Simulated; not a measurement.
Isolated molecules relaxed with PBE0-D4/def2-TZVP; ΔE leaves out vibrations. CBS: MP2 limit from def2 TZ/QZ plus the TZ coupled-cluster correction, frozen cores. For Br outer-core shells are correlated without core-valence functions, which leaves a few kJ/mol of doubt a bond. Scalar relativity is left out up to krypton. One conformer a species, not always the lowest.

Consider the redistribution: `OCBBr` + `FC([SiH3])Br` → `BrBBr` + `OCC(F)[SiH3]`.

| species | MP2/CBS(def2) energy (Eh) |
| --- | --- |
| `OCBBr` | -2713.70641 |
| `FC([SiH3])Br` | -3002.56088 |
| `BrBBr` | -5172.05211 |
| `OCC(F)[SiH3]` | -544.25692 |

(1) Work out ΔE.

Largest T1 diagnostic among the species: 0.012.

## Answers

(1) ΔE = (-5172.05211) + (-544.25692) − (-2713.70641) − (-3002.56088) = -0.04174 Eh = -26.2 kcal/mol. CCSD(T)/CBS gives -25.5 kcal/mol.

From PBE to PBE0 (25 % exact exchange), in def2-TZVPP and without D4, ΔE moves by −1.4 kcal/mol.

Wall-clock times of runs on species here (4 to 12 atoms): PBE0-D4/def2-TZVPP single point (4 runs), 1.1 to 5 s each; CCSD(T)/def2-TZVPP single point (4 runs), 17 s to 5.6 min each. They ran on 2 to 4 threads of Arm Neoverse N1 or Arm Neoverse V1. The hosts were shared, and the program was a development build.
